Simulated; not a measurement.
Total energies of Cu(acac)(CNMe) (C₇H₁₀CuNO₂) from the program at PBE-D4/def2-TZVP, gas phase (1 Eh = 27.2114 eV = 2625.5 kJ/mol). The reference geometry is relaxed at r2SCAN-D4/def2-SVP.

| atom | x (Å) | y (Å) | z (Å) |
| --- | --- | --- | --- |
| Cu1 | 0.564 | -0.243 | 0.748 |
| O2 | 0.834 | 0.950 | -0.768 |
| C3 | -0.033 | 1.163 | -1.672 |
| C4 | 0.388 | 2.126 | -2.757 |
| C5 | -1.320 | 0.585 | -1.733 |
| C6 | -1.846 | -0.328 | -0.792 |
| C7 | -3.243 | -0.865 | -0.996 |
| O8 | -1.243 | -0.759 | 0.241 |
| H9 | -0.385 | 2.282 | -3.522 |
| H10 | 0.648 | 3.093 | -2.299 |
| H11 | 1.306 | 1.749 | -3.236 |
| H12 | -1.959 | 0.865 | -2.574 |
| H13 | -3.742 | -0.450 | -1.882 |
| H14 | -3.846 | -0.649 | -0.100 |
| H15 | -3.197 | -1.962 | -1.085 |
| C16 | 1.609 | -0.705 | 2.119 |
| N17 | 2.301 | -1.014 | 3.023 |
| C18 | 3.122 | -1.384 | 4.102 |
| H19 | 2.581 | -2.056 | 4.788 |
| H20 | 3.442 | -0.491 | 4.662 |
| H21 | 4.020 | -1.906 | 3.735 |

```tsv
state	geometry	energy (Eh)
charge 0 singlet	reference	-2117.92285
charge 1 doublet	reference	-2117.66290
charge -1 doublet	reference	-2117.90054
free Cu atom (doublet)	–	-1640.24447
free O atom (triplet)	–	-75.00967
free C atom (triplet)	–	-37.79597
free H atom (doublet)	–	-0.49962
free N atom (quartet)	–	-54.53214
```

Task: Work out the vertical ionisation energy to the doublet.

Result: E(charge 1 doublet) − E(charge 0 singlet) = -2117.66290 − (-2117.92285) = 0.25995 Eh = 7.07 eV. For comparison, −ε of the highest occupied level is 4.48 eV at this level, 2.59 eV less.

Task: Work out the vertical electron affinity, to the doublet.

Result: E(charge 0 singlet) − E(charge -1 doublet) = -2117.92285 − (-2117.90054) = -0.02231 Eh = -0.61 eV; negative, so the extra electron isn't bound. The basis lacks diffuse functions, which makes affinities too small.

Task: Give the fundamental gap IE − EA, the Mulliken electronegativity (IE + EA)/2 and the hardness (IE − EA)/2.

Result: From the values in Eh: IE − EA = 0.25995 − (-0.02231) = 0.28226 Eh = 7.68 eV; (IE + EA)/2 = 3.23 eV; (IE − EA)/2 = 3.84 eV. The HOMO–LUMO gap of the same run is 2.96 eV, 4.72 eV smaller than the fundamental gap.

Task: What is the binding energy per atom against free atoms?

Result: Atoms: 1 × (-1640.24447) + 2 × (-75.00967) + 7 × (-37.79597) + 10 × (-0.49962) + 1 × (-54.53214) = -2114.36394 Eh. Binding: -2114.36394 − (-2117.92285) = 3.55891 Eh = 96.84 eV, or 4.61 eV for each of 21 atoms (no zero-point energy, no counterpoise term).

At PBE-D4/def2-TZVP the highest occupied level of the charge -1 doublet lies above zero (up to 2.74 eV). By energy differences it is unbound by 0.61 eV (vertical, to the charge 0 singlet, at PBE-D4/def2-TZVP) and held by the finite basis. At PBE-D4/def2-TZVP the gap within one spin of the charge -1 doublet nearly closes, so an electron or hole may be smeared out by delocalisation error.

Timing: 3 timed runs behind this (PBE-D4/def2-TZVP single point; inputs of 21 atoms) took 6.5 to 14 s of wall time each, on 4 threads of Intel Xeon at 2.6 GHz. Launch command: `dft run in.yaml --threads 4 --pin off --events-out ev --progress --plain --max-ram 6963MiB`. The hosts were shared with other jobs. The program was a development build.
